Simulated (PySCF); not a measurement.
CH6GeOSi, neutral, multiplicity 1. Atoms are numbered in the order given.

```xyz
10

Ge     0.9456     0.1552     0.0000
O     -0.2085     1.5236     0.0000
C     -1.6126     1.5990     0.0000
H     -2.0968     0.6052     0.0000
H     -1.9559     2.1510     0.8922
H     -1.9559     2.1510    -0.8922
Si    -0.6996    -1.7845     0.0000
H     -1.5915    -1.8023    -1.2059
H     -1.5915    -1.8023     1.2059
H      0.0698    -3.0696     0.0000
```
Charge 0, spin multiplicity 1.

Geometry: B3LYP-D3(BJ)/def2-SVP. The structure was generated by enumeration; whether it is a known compound was not checked. One conformer was computed; it need not be the lowest.

Computed with PBE/def2-TZVP (PySCF).

Atomic charges (e):

```csv
atom,Löwdin,IAO,Mulliken,meta-Löwdin
Ge1,0.24,0.39,0.31,0.38
O2,-0.02,-0.49,-0.32,-0.48
C3,-0.39,-0.21,-0.17,[?]
H4,0.10,0.12,0.11,0.10
H5,0.11,0.15,0.13,0.12
H6,0.11,0.15,0.13,0.12
Si7,-0.04,0.14,-0.13,[?]
H8,-0.03,-0.09,-0.01,[?]
H9,-0.03,-0.09,-0.01,[?]
H10,-0.04,-0.09,-0.02,[?]
```

**Question.** What belongs in the gaps? (The exact figures need the calculation; the answer reports its results.)

**Answer.** 
- C3, meta-Löwdin: -0.13
- Si7, meta-Löwdin: 0.06
- H8, meta-Löwdin: -0.06
- H9, meta-Löwdin: -0.06
- H10, meta-Löwdin: -0.06
